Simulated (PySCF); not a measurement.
Correlation energy of Pb (lead, neutral)

[Xe] 4f14 5d10 6s1 6p3, high-spin 5S determinant (an excited configuration). Calculation: PySCF 2.14, in x2c-TZVPPall with one added diffuse shell each of s, p, d, f type (12s8p7d4f, 99 functions); the spin-free X2C one-electron Hamiltonian (Gaussian nucleus). Frozen: [Xe] 4f14 5d10; 4 electrons correlated.

```
  level  correlation energy (mhartree)
   CCSD                         -17.97
    (T)                          -0.24
CCSD(T)                         -18.21
```

Diagnostics: T1 = 0.0036, D1 = 0.0052, largest double amplitude 0.038.

Spin-orbit coupling is strong in this species (close to jj coupling), so the high-spin LS determinant is a model state, not a physical level.

Cost of the coupled-cluster step: of the order of 8 core-seconds, for 4 correlated electrons.

Iterations:

```
CC2 = 0
CCSD nocc = (np.int64(4), np.int64(0)), nmo = (60, 60)
frozen orbitals [[0, 1, 2, 3, 4, 5, 6, 7, 8, 9, 10, 11, 12, 13, 14, 15, 16, 17, 18, 19, 20, 21, 22, 23, 24, 25, 26, 27, 28, 29, 30, 31, 32, 33, 34, 35, 36, 37, 38], [0, 1, 2, 3, 4, 5, 6, 7, 8, 9, 10, 11, 12, 13, 14, 15, 16, 17, 18, 19, 20, 21, 22, 23, 24, 25, 26, 27, 28, 29, 30, 31, 32, 33, 34, 35, 36, 37, 38]]
max_cycle = 100
direct = 0
conv_tol = 1e-08
conv_tol_normt = 1e-06
diis_space = 8
diis_start_cycle = 0
Init t2, MP2 energy = -0.0134979469271961
Init E_corr(UCCSD) = -0.0134979469989872
cycle = 1  E_corr(UCCSD) = -0.0167203810139441  dE = -0.00322243401  norm(t1,t2) = 0.0260779
cycle = 2  E_corr(UCCSD) = -0.0175915100437534  dE = -0.00087112903  norm(t1,t2) = 0.00840127
cycle = 3  E_corr(UCCSD) = -0.0179819421271516  dE = -0.000390432083  norm(t1,t2) = 0.00298843
cycle = 4  E_corr(UCCSD) = -0.0179717104367007  dE = 1.02316905e-05  norm(t1,t2) = 0.00035888
cycle = 5  E_corr(UCCSD) = -0.0179721991109841  dE = -4.88674283e-07  norm(t1,t2) = 4.0014e-05
cycle = 6  E_corr(UCCSD) = -0.0179720567369199  dE = 1.42374064e-07  norm(t1,t2) = 6.24993e-06
cycle = 7  E_corr(UCCSD) = -0.017972106311155  dE = -4.95742351e-08  norm(t1,t2) = 5.43612e-07
cycle = 8  E_corr(UCCSD) = -0.0179721006062974  dE = 5.70485757e-09  norm(t1,t2) = 8.34252e-08
UCCSD converged
E(UCCSD) = -20879.72090074063  E_corr = -0.01797210060629743
UCCSD(T) correction = -0.000243689478691089
```

Spin-orbit coupling is strong in this species, so the high-spin LS determinant is a model state.
